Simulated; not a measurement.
Species: SiNH, charge 0, singlet. SiNH (SMILES N=[Si]).
wB97X-D3(BJ)/def2-SVP geometry:
```
N
H 1 1.0063
Si 1 1.5516 2 179.76
```
Charge 0, spin multiplicity 1.

Hartree-Fock and MP2 correlation energies in hartree. UHF or UKS for unpaired electrons; spin-orbit terms are left out. Cores are frozen in correlated methods. No relativity. The T1 diagnostic of HNSi (N=[Si], singlet) reaches 0.022 in the sets run.

```json
[
 {"basis": "cc-pV(T+d)Z", "X": "3", "E(HF)": "-343.97397", "E(corr, MP2)": "-0.30908"},
 {"basis": "cc-pV(Q+d)Z", "X": "4", "E(HF)": "-343.98135", "E(corr, MP2)": "-0.32979"},
 {"basis": "cc-pV(5+d)Z", "X": "5", "E(HF)": "-343.98315", "E(corr, MP2)": "withheld"}
]
```

Fit E(corr) = E∞ + A/X³ to X = 3 and 4, predict X = 5, and compare with the run.

A = (-0.30908 - (-0.32979))/(1/27 - 1/64) = 0.9672; E∞ = -0.32979 - A/64 = -0.34490; at X = 5, E∞ + A/125 = -0.33716. The run gave -0.33863, 1.47 mEh below the prediction. The same form on X = 4 and 5 gives E∞ = -0.34790, 3.00 mEh below the first estimate.
